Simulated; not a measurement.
Values are calculated unless marked as measured or tabulated.
Task: Coulomb parameter of the 5f shell of the curium ion Cm+ in the model configuration [Rn] 5f5.5 6d1.5 7s2, as a second difference U = [E(n + 0.5) + E(n - 0.5) - 2 E(n)] / (0.5)^2 with all orbitals relaxed. "Bare": the charge of the atom changes with n. "Screened": the 6d shell takes up the change at fixed total charge, which measures U(5f,5f) + U(6d,6d) - 2 U(5f,6d). Level of theory: scalar-relativistic Kohn-Sham, r2SCAN, spin-unpolarised, spherical densities, finite nucleus; meta-GGA in the generalised Kohn-Sham scheme; Fermi nuclear charge, rms radius 5.8153 fm (a radial shooting solver on a logarithmic mesh with Libxc functionals). Estimate both.

Result: U(bare) = 13.221 eV, U(screened by 6d) = 2.976 eV, against the Slater integral F0(5f,5f) = 21.507 eV with frozen orbitals.

Time and hardware: 5 timed runs behind this took 0.21 to 0.23 s of wall time each (median 0.21 s), on one thread (processor not recorded).
